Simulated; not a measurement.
All-electron atom: the curium ion Cm4+ in [Rn] 5f5.5 7s0.5 (fractional occupations, a model configuration). Calculated with a radial shooting solver on a logarithmic mesh with Libxc functionals: scalar-relativistic Kohn-Sham, PBE, spin-polarised, spherical densities, point nucleus; open shells are filled with parallel spins first (spin-orbit coupling, left out, can overturn this in heavy ions).

Local quantities along the radius. ELF = 1/(1 + alpha^2) is the electron localisation function; alpha = (tau - tau_W)/tau_unif compares the Pauli kinetic energy density with that of the uniform gas (summed over spins); s = |grad rho|/(2 (3 pi^2)^(1/3) rho^(4/3)) is the reduced gradient; r v_xc is r times the local exchange-correlation potential of spin up (hartree bohr); 4 pi r^2 rho is in e/bohr. tau is taken from the large components.

r (bohr)	ELF	alpha	s	r v_xc	4 pi r^2 rho
0.0008348	1.000	0.01828	1.046	-0.1648	22.47
0.001131	1.000	0.02141	0.9011	-0.1872	32.67
0.001546	0.999	0.02619	0.7937	-0.2179	46.95
0.002112	0.999	0.03380	0.7215	-0.2568	65.48
0.002862	0.998	0.04631	0.6808	-0.3020	87.06
0.00391	0.995	0.06989	0.6671	-0.3540	110.5
0.005299	0.987	0.1163	0.6800	-0.4062	130.0
0.007239	0.952	0.2236	0.7165	-0.4550	140.4
0.00981	0.817	0.4739	0.7533	-0.4915	137.3
0.0134	0.498	1.004	0.7115	-0.5164	126.0
0.01831	0.335	1.410	0.4891	-0.5479	124.9
0.02481	0.495	1.010	0.2948	-0.6615	149.3
0.0339	0.724	0.6177	0.3200	-0.8144	184.7
0.04594	0.691	0.6692	0.4417	-0.8934	185.7
0.06277	0.394	1.241	0.4296	-0.8930	155.3
0.08507	0.453	1.098	0.2101	-1.019	162.9
0.1162	0.702	0.6513	0.2981	-1.231	184.9
0.1588	0.456	1.093	0.4506	-1.191	137.3
0.2152	0.397	1.232	0.1749	-1.258	119.9
0.294	0.714	0.6334	0.2869	-1.521	133.4
0.3984	0.478	1.046	0.5417	-1.357	78.20
0.5443	0.392	1.244	0.3098	-1.275	46.61
0.7376	0.637	0.7556	0.3989	-1.440	39.21
1.008	0.436	1.138	0.5297	-1.346	22.18
1.377	0.536	0.9305	0.5651	-1.278	12.70
1.866	0.536	0.9310	0.9891	-1.067	5.548
2.549	0.187	2.083	1.894	-0.7342	1.271
3.454	0.146	2.419	3.233	-0.5120	0.2264
4.719	0.378	1.284	8.377	-0.4037	0.02473
6.396	0.382	1.272	37.09	-0.1600	0.0007359

On this mesh the ELF has minima near r = 0.018, 0.073, 0.18, 0.47, 1.0, 3.0 bohr, which separate the shells, and maxima near 0.039 (0.75), 0.12 (0.70), 0.29 (0.71), 0.74 (0.64), 1.6 (0.59).

Self-consistent cycle (total energy in hartree, residual of the potential): 1: -31188.28985, 3e+01; 2: -31217.02608, 1e+01; 3: -31223.16389, 1e+00; 4: -31222.62420, 9e-01; 5: -31222.72248, 2e-01; 6: -31222.74125, 5e-02; 7: -31222.74239, 4e-03; 8: -31222.74239, 2e-03; 9: -31222.74240, 9e-05; 10: -31222.74240, 4e-05; 11: -31222.74240, 3e-06; 12: -31222.74240, 1e-06; 13: -31222.74240, 5e-08; 14: -31222.74240, 9e-09.

The run behind this took 0.44 s on one thread (processor not recorded).
